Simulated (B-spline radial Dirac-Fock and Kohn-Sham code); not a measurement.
Method: relaxed Dirac-Fock hole states (ΔSCF) with Breit and QED corrections and a finite nucleus. Computed with a radial finite-basis atomic code. Free neutral atoms.

**Question.** Order these X-ray lines by photon energy, lowest first.
A. Fr Lβ7
B. W Lγ2
C. Bk Lβ2
D. Sn Kβ2''
E. Ac Lβ3
F. Pa Lβ3

**Answer.** B (11608.8 eV), A (14788.4 eV), E (15929.7 eV), F (16933.5 eV), C (18531.6 eV), D (29097.2 eV).
